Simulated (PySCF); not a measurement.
## Ionisation energy of Rf(61+) by level of theory

Rf(61+) [Kr] 4d7 (4F) → Rf(62+) [Kr] 4d6 (5D), as a difference of total energies. Calculation: PySCF 2.14, in an uncontracted even-tempered set (18 s from 9.5 bohr⁻², ratio 2.5; 14 p from 12 bohr⁻², ratio 2.5; 8 d from 12 bohr⁻², ratio 2.5; 4 f from 56 bohr⁻², ratio 2.7; 3 g from 85 bohr⁻², ratio 2.7); scalar relativity by spin-free X2C-1e. The calculations carry no spin-orbit coupling.

```
method  ionisation energy (eV)
   UHF                  4153.3
  PW91                  4156.1
  MN15                  4153.7
```

Spin-orbit coupling is strong in these open shells (close to jj coupling). The scalar numbers leave it out and a first-order estimate fails, so it can dominate the gap to the real levels.

Breit and QED terms and the two-electron picture change are absent.

For comparison: 4116 ± 12 eV (theoretical estimate listed by NIST; NIST Atomic Spectra Database, ionization energies).
